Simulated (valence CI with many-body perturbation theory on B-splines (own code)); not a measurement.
# Questions on Ra¹⁶⁺

Calculated by relativistic CI+MBPT: four valence electrons over a frozen Dirac-Fock core [Xe] 4f14, radial functions for each j: 7 s, 7 p, 8 d, 6 f, 4 g, 1 h, with the one-electron correlation potential Σ1 (screened to all orders), the two-electron term Σ2, the three-electron term Σ3, Breit, model QED; selected single and double excitations, second order for the rest, scaled by the run's own slope (own B-spline code, finite nucleus).

No measured levels were compared; by estimate terms of the open shell hold to 2 to 4 % of their energy, and close levels can change places. Only levels of the ground parity were solved; by the run's estimate the other parity begins above the list, which can be wrong where configurations are misplaced.

Levels are named by their leading jj configuration (3d3/2^4 stands for four electrons in 3d with j = 3/2), which in mixed levels can hold well under half, so a name can repeat and another be missing.

Rates and lifetimes use the calculated energies. Strong lines usually hold to 10 to 20 %, long lifetimes can be off by a factor of two.

Q: What is the ground level?

A: (5d3/2^4) J=0, composition 56 % 5d⁴ ³P + 34 % 5d⁴ ⁵D + 11 % 5d⁴ ¹S.

Q: What is the ionisation energy?

A: 357.56 eV; NIST lists 356 ± 3 eV (theoretical).

Q: How well does LS coupling describe the low levels?

A: Among the lowest 20 levels the leading LS term, summed over configurations, holds 48 % on average. For single configurations the figures are 48 % in LS and 89 % in jj coupling. Terms mix most in the J = 4 level at 62518 cm⁻¹, where the leading one holds 30 %.

The calculation behind this took 2.1 min on one thread of Arm Neoverse N1. The host was shared, so the time is rough.
